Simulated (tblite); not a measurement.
Compound: C₇H₁₃OP.
SMILES with atom numbers: `[CH:1]#[C:2][CH2:3][P@@:4]([CH3:5])(=[O:6])[CH:7]([CH3:8])[CH3:9]` (hydrogens: H10 on C1; H11, H12 on C3; H13, H14, H15 on C5; H16 on C7; H17, H18, H19 on C8; H20, H21, H22 on C9)

Geometry (GFN2-xTB, Å), atoms numbered from 1 in this order:
```xyz
22
C7H13OP angstrom
C      2.702   -1.663    0.585
C      2.123   -1.119   -0.310
C      1.409   -0.443   -1.359
P      0.108    0.709   -0.721
C      1.052    1.908    0.296
O     -0.657    1.330   -1.810
C     -0.924   -0.279    0.462
C     -1.589   -1.402   -0.322
C     -1.956    0.664    1.064
H      3.219   -2.150    1.358
H      2.087    0.172   -1.960
H      0.915   -1.155   -2.027
H      1.790    2.380   -0.351
H      1.550    1.422    1.130
H      0.370    2.676    0.654
H     -0.281   -0.693    1.244
H     -0.860   -2.148   -0.632
H     -2.071   -0.991   -1.209
H     -2.347   -1.897    0.284
H     -2.681    0.112    1.660
H     -1.484    1.408    1.701
H     -2.485    1.178    0.262
```

Calculated harmonic vibrations of the isolated species, GFN2-xTB (tblite), most abundant isotopes, no scaling. Against measured fundamentals such values can be off by several per cent, at times by over 20. One conformer, not necessarily the lowest.

Harmonic wavenumbers (cm⁻¹): 30.3, 56.5, 95.2, 143.8, 164.7, 188.2, 203.0, 211.8, 248.4, 254.8, 268.5, 306.3, 345.1, 359.0, 392.2, 454.6, 616.0, 638.4, 648.4, 714.9, 738.9, 792.8, 842.7, 858.7, 927.0, 942.5, 984.2, 1006.9, 1023.6, 1068.6, 1137.9, 1168.1, 1176.8, 1242.5, 1262.5, 1292.0, 1310.4, 1396.1, 1403.2, 1414.5, 1424.0, 1440.5, 1486.8, 1490.0, 1496.0, 1501.8, 2290.6, 2914.3, 2936.2, 2941.1, 3000.8, 3011.5, 3014.8, 3017.2, 3018.0, 3023.8, 3025.1, 3026.9, 3039.8, 3398.0.

A = 1714, B = 1116, C = 954.4 MHz; mass 144.070 u (most abundant isotopes); point group C1, symmetry number 1.

Question: What is the zero-point energy?

Answer: ½Σν̃ = 39414 cm⁻¹ = 471.49 kJ/mol.

Question: Entropy at 273.15 K, 1 bar (ideal gas, RRHO, classical rotation)?

Answer: Translation 169.02, rotation 122.57, vibration 150.96: S = 442.5 J/(mol K).

Question: And Cp and H(273.15 K) − H(0)?

Answer: Cp = 184.16 J/(mol K), of which vibrations give 150.90 (their classical limit is 60 R = 498.9); H(273.15 K) − H(0) = 30.81 kJ/mol without the zero-point energy, 21.72 from vibrations.

Question: What must be added to the electronic energy to get the Gibbs energy at 273.15 K and 1 bar?

Answer: ZPE + [H(273.15 K) − H(0)] − T·S = 471.49 + 30.81 − 120.88 = 381.42 kJ/mol.

Question: Blend soft modes into free rotors: weight 1/[1 + (100 cm⁻¹/ν̃)⁴] for the oscillator and the rest for a rotor with moment μB/(μ + B), μ = h/(8π²ν), B = 10⁻⁴⁴ kg m². What vibrational entropy results?

Answer: 138.69 J/(mol K) in place of 150.96, which changes −T·S at 273.15 K by +3.35 kJ/mol.

Hindered rotation and anharmonicity are outside this model. Other conformers, if any are populated, would add a mixing term that is left out. The structure is chiral; the term R ln 2 for an equal mix with its mirror image is left out.
